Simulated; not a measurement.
Q: These are the eigenvalues of the occupied orbitals of an atom or ion with whole-number occupations (eV). Method: scalar-relativistic Kohn-Sham, BLYP, spin-polarised, spherical densities, finite nucleus; Fermi nuclear charge, rms radius of each element as measured or else 0.836 A^(1/3) + 0.57 fm; computed with a radial shooting solver on a logarithmic mesh with Libxc functionals.

orbital  eigenvalue
1s up     -217290.9
1s down   -217290.9
2s up     -45277.38
2s down   -45277.38
2p up     -32824.87
2p down   -32824.86
3s up     -12278.42
3s down   -12278.42
3p up     -8978.140
3p down   -8978.134
3d up     -7162.343
3d down   -7162.337
4s up     -3598.074
4s down   -3598.065
4p up     -2532.697
4p down   -2532.688
4d up     -1843.581
4d down   -1843.571
4f up     -1228.443
4f down   -1228.434
5s up     -984.8977
5s down   -984.8808
5p up     -625.9119
5p down   -625.8967
5d up     -370.2875
5d down   -370.2689
6s up     -205.9159
6s down   -205.8742
5f up     -139.8495
5f down   -139.8245
6p up     -102.8740
6p down   -102.8356
6d up      -31.0019
6d down    -30.8942
7s up      -24.5540
7s down    -24.2346
7p up       -6.2121
7p down     -5.7760

Which element is it, and in what charge state? The configuration may be excited. Open shells, if any, are filled with parallel spins first.

A: Z = 117, tennessine, charge 0: Ts in [Rn] 5f14 6d10 7s2 7p5. The list shows which subshells hold electrons but not how many an open one holds; the 1s level, -7985.3 hartree, gives Z - s = 126.4 by -(Z - s)^2/2, which with screening and relativity narrows Z to a few neighbours, and the depths of the outer levels then fix element, charge and occupations together.

The run behind this needed 0.41 s (wall time) on one thread (processor not recorded).
